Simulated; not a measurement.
All-electron atom: F3+ in [He] 2s2 2p2 (the NIST ground configuration). All-electron calculation, Dirac Kohn-Sham, PBE, spin-unpolarised, spherical densities, finite nucleus; open shells fill j = l - 1/2 first; Fermi nuclear charge, rms radius 2.8976 fm. Program: a radial shooting solver on a logarithmic mesh with Libxc functionals.

Unscreened Slater integrals over Kohn-Sham orbitals (hartree). Large and small components are both included. Empty in this configuration: 2p3/2.

F0(2p1/2,2p1/2): 1.1059
F0(2p1/2,2s1/2): 1.0617
G1(2p1/2,2s1/2): 0.63990
F0(2p1/2,1s1/2): 1.5436
G1(2p1/2,1s1/2): 0.20394
F0(2p1/2,2p3/2): 1.1051
G2(2p1/2,2p3/2): 0.51414
F0(2s1/2,2s1/2): 1.0329
F0(2s1/2,1s1/2): 1.4540
G0(2s1/2,1s1/2): 0.11951
F0(2s1/2,2p3/2): 1.0611
G1(2s1/2,2p3/2): 0.63991
F0(1s1/2,1s1/2): 5.3520
F0(1s1/2,2p3/2): 1.5410
G1(1s1/2,2p3/2): 0.20340
F0(2p3/2,2p3/2): 1.1043
F2(2p3/2,2p3/2): 0.51408

Time and hardware: the run behind this took 0.04 s on one thread (processor not recorded).
